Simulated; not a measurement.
A made-up structure of COSSe, singlet:

| atom | x (Å) | y (Å) | z (Å) |
| --- | --- | --- | --- |
| S1 | -0.2464 | -0.0441 | 2.0512 |
| C2 | -0.1141 | -0.0045 | 0.2890 |
| O3 | -0.8803 | 0.0414 | -0.9177 |
| Se4 | 1.2409 | 0.0072 | -1.4226 |

It is relaxed with PBE-D4/def2-SVP and then PBE0-D4/def2-TZVP. Atoms count as bonded within 1.22 times the sum of their covalent radii (H–H: 0.88 Å). The end point is not checked to be a true minimum.

Question: Does its bonding change? (A judgement: the text doesn't fix the answer.)

Answer: Computed: No: no bond forms or breaks.

Where it ends: The first stage lowers the energy by 1.24 eV in 6 steps. It ends as COSSe ([S][C]1[O][Se]1):
```
4
angstrom
S -0.2206 -0.0394 1.8314
C -0.1019 -0.0040 0.2580
O -0.7858 0.0370 -0.8195
Se 1.1083 0.0065 -1.2699
```

Labels in which every atom is bracketed show which atoms are joined, not bond orders.

For scale, one of the runs: PBE0-D4/def2-TZVP relaxation, 147 basis functions, launched by `dft run in.yaml --threads 2 --pin off --events-out ev --progress --plain --max-ram 4352MiB`. The run took about 25 s on 2 CPU threads of an Arm Neoverse V2 (shared host).
